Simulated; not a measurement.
`C=NBC` + `[SiH3]CN[SiH2]Cl` → `CBNC[SiH3]` + `C=N[SiH2]Cl`  (redistribution)

Calculated with an electronic-structure code (gas phase, PBE0-D4/def2-TZVP geometries, no zero-point term in ΔE). CCSD(T)/CBS adds triple-zeta CCSD(T) − MP2 to the extrapolated MP2 energy (def2 sets, frozen cores). Each species was taken in one conformer, which may not be the lowest.

```tsv
species	MP2/CBS(def2) energy (Eh)
`C=NBC`	-159.15062
`[SiH3]CN[SiH2]Cl`	-1135.46448
`CBNC[SiH3]`	-450.64037
`C=N[SiH2]Cl`	-843.98377
```

Question: Work out ΔE.

Answer: ΔE = (-450.64037) + (-843.98377) − (-159.15062) − (-1135.46448) = -0.00904 Eh = -23.7 kJ/mol. CCSD(T)/CBS gives -23.7 kJ/mol.

Largest T1 diagnostic among the species: 0.014.

In def2-TZVPP, CCSD(T) changes the Hartree–Fock value by +5.6 kJ/mol (the triples alone add +0.3 kJ/mol) and MP2 changes it by +5.6 kJ/mol. From PBE to PBE0 (25 % exact exchange), in def2-TZVPP and without D4, ΔE moves by −5.1 kJ/mol.

Wall times of runs on species here: CCSD(T)/def2-TZVPP single point (4 runs), 22 s to 5.9 min each. They ran on 2 to 4 threads of Arm Neoverse V1 or Intel Xeon 6975P-C. Shared hosts; development build.
